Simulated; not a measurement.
The numbers below are computed, except where a source is named.
The mean radii <r> (bohr) of the occupied orbitals of an atom or ion are listed with their occupations. Code: a radial shooting solver on a logarithmic mesh with Libxc functionals. Model: Dirac Kohn-Sham, PBE, spin-unpolarised, spherical densities, finite nucleus; Fermi nuclear charge, rms radius of each element as measured or else 0.836 A^(1/3) + 0.57 fm.

orbital  occ.      <r>
1s1/2       2  0.01366
2s1/2       2  0.05653
2p1/2       2  0.04574
2p3/2       4  0.05596
3s1/2       2   0.1470
3p1/2       2   0.1380
3p3/2       4   0.1563
3d3/2       4   0.1347
3d5/2       6   0.1401
4s1/2       2   0.3170
4p1/2       2   0.3146
4p3/2       4   0.3490
4d3/2       4   0.3435
4d5/2       6   0.3534
4f5/2       6   0.3360
4f7/2       8   0.3405

Name the element and its charge. Open shells, if any, fill j = l - 1/2 first.

Answer. Z = 92, uranium, charge +32: U32+ in [Kr] 4d10 4f14. The 1s radius gives Z: for a bare nucleus <r> = (2 gamma + 1)/(2Z) with gamma = sqrt(1 - (Z/c)^2), 0.01349 bohr for Z = 92, and screening makes it slightly larger (0.01366 here). The occupations add up to 60, and the charge is Z minus that.

Timing: the calculation behind this took 0.14 s on one thread (processor not recorded).
